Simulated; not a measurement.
A set of 12 reactions (substitution), with CCSD(T)/CBS values in kJ/mol:

| reaction | ΔE |
| --- | --- |
| `OBCCCl` + HBr → `OBCCBr` + HCl | -10.0 |
| `CSC` + `[CH2]1[NH][AlH]1` → `C[N]1[CH2][AlH]1` + CH₃SH | 16.9 |
| `CC[SiH2]C` + `[AlH2][SH]` → `C[SiH2]C[S][AlH2]` + CH₄ | 31.7 |
| `C=[CH][GaH][Cl]` + `C=N` → `C=CN=C` + `[Cl][GaH2]` | 34.6 |
| `C[O][Sn]([F])([F])[O]C` + `S[SiH]1CC1` → `CS[SiH]1CC1` + `C[O][Sn]([OH])([F])[F]` | -48.9 |
| `[CH3][Ge]([CH3])([CH3])[CH3]` + `OC(=S)[TeH]` → `COC(=S)[TeH]` + `[CH3][GeH]([CH3])[CH3]` | 71.0 |
| `COCBF` + `CC(=O)O` → `COCOC(C)=O` + `BF` | 47.3 |
| `F/C=C/[SiH3]` + CH₃OH → `CO/C=C/F` + SiH₄ | 77.2 |
| `CCCCCCCC#N` + CH₃NH₂ → `CCCNC` + `CCCCC#N` | 21.1 |
| `CB[SiH](F)F` + `O[SiH](S)Cl` → `CO[SiH](S)Cl` + `B[SiH](F)F` | 111.8 |
| `C#CC=O` + CH₃NH₂ → `C#CNC` + `C=O` | 38.5 |
| `C[SiH2]C1CC1` + `O[Si](O)(F)F` → `CO[Si](O)(F)F` + `[SiH3]C1CC1` | 98.9 |

Gas-phase electronic energies from the program, PBE0-D4/def2-TZVP geometries. CCSD(T)/CBS adds triple-zeta CCSD(T) − MP2 to the extrapolated MP2 energy (def2 sets, frozen cores). This one scheme is used for every species. Double bonds are as drawn, so ΔE can hold a change between cis and trans. Functionals use def2-TZVPP. B3LYP here is the variant with VWN-RPA as its local correlation; programs differ in this. def2 core potentials past Kr. For Br, Ga, Ge, Sn, Te outer-core shells are correlated without core-valence functions, which leaves a few kJ/mol of doubt a bond. Scalar relativity is left out up to krypton. One conformer a species, not always the lowest.

**Question.** Give the mean, mean absolute and largest difference (level minus CCSD(T)/CBS, kJ/mol) for: PBE-D4, r2SCAN-D4, PBE0-D4, B3LYP-D4, ωB97X-V, B2PLYP, PBE, SCS-MP2/def2-TZVPP, CCSD(T)/def2-TZVPP, HF/def2-QZVPP, MP2/def2-QZVPP, SCS-MP2/def2-QZVPP, HF/CBS(def2), CCSD/CBS(def2). (Best estimate.)

**Answer.** The calculation gave: 
```tsv
level	mean	mean absolute	largest
PBE-D4	-3.7	6.4	-17.7
r2SCAN-D4	-2.1	4.4	-16.1
PBE0-D4	-2.5	4.9	-14.3
B3LYP-D4	-4.7	6.0	-13.2
ωB97X-V	-3.5	5.4	-10.2
B2PLYP	-2.0	4.1	-9.0
PBE	-2.4	6.5	-18.8
SCS-MP2/def2-TZVPP	-1.7	2.6	-6.5
CCSD(T)/def2-TZVPP	-1.4	2.8	-5.0
HF/def2-QZVPP	-3.3	10.2	23.5
MP2/def2-QZVPP	0.6	2.9	6.4
SCS-MP2/def2-QZVPP	-0.8	1.3	-4.3
HF/CBS(def2)	-3.3	10.2	23.4
CCSD/CBS(def2)	0.7	1.5	5.0
```

The largest T1 diagnostic in the set is 0.016, for `OC(=S)[TeH]` (customary mark 0.02).

CCSD(T)/CBS is a level of theory with its own doubt, and the functionals carry their triple-zeta basis error, so these figures describe this set and don't rank the functionals.

Wall-clock times of runs on species here (2 to 24 atoms): PBE-D4/def2-TZVPP single point (47 runs), 0.25 to 23 s each on 2 to 5 threads, plus one NVIDIA H100 GPU for 5 of the runs; r2SCAN-D4/def2-TZVPP single point (47 runs), 0.6 to 24 s each on 2 to 5 threads, plus one NVIDIA H100 GPU for 5 of the runs; MP2/def2-QZVPP single point (35 runs), 3.8 to 48 s each on 2 to 5 threads, plus one NVIDIA H100 GPU for 7 of the runs; PBE0-D4/def2-TZVP vibrational analysis (36 runs), 1.5 s to 4.6 min each on 2 to 4 threads, plus one NVIDIA H100 GPU for 4 of the runs. They ran on various AMD EPYC, Arm Neoverse and Intel Xeon processors (where recorded). Some hosts and some GPUs were shared, so the times are rough. The program was a development build.
